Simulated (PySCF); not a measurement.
Someone meant to run WB97X/def2-SVPD, TDA (PySCF) on Cl, charge -1, singlet.

Input for PySCF:
```python
from pyscf import gto, scf, dft, tdscf

mol = gto.M(
    atom='''
Cl    0.000000    0.000000    0.000000
''',
    basis='def2-svpd',
    charge=-1,
    spin=0,
    verbose=3,
)

mf = dft.RKS(mol)
mf.xc = 'wb97x'
mf.kernel()
td = mf.TDA()
td.nstates = 5
td.max_cycle = 1
td.kernel()
td.analyze()
```

It wrote (shortened):

```
converged SCF energy = -460.134668040122
TD-SCF states [0, 1, 2, 3, 4] not converged.
Excitation energies (eV)
[6.56983688 6.56983688 6.56983688 7.50659347 7.50659347]

** Singlet excitation energies and oscillator strengths **
Excited State   1:      6.56984 eV    188.72 nm  f=0.2097
Excited State   2:      6.56984 eV    188.72 nm  f=0.2097
Excited State   3:      6.56984 eV    188.72 nm  f=0.2097
Excited State   4:      7.50659 eV    165.17 nm  f=0.0000
Excited State   5:      7.50659 eV    165.17 nm  f=0.0000
```

### Question
Why isn't this the intended calculation, and what should change?

### Answer
td.max_cycle is too small. The run doesn't converge: `TD-SCF states [0, 1, 2, 3, 4] not converged.`. Mend: leave the default.
```diff
 td.nstates = 5
-td.max_cycle = 1
 td.kernel()
```
In the mended run the excited states converge: the lowest, threefold degenerate, lies at 6.545 eV (f = 0.193), against the unconverged 6.570 eV (f = 0.210). The ground-state SCF energy, -460.13467 Eh, is the same in both runs.
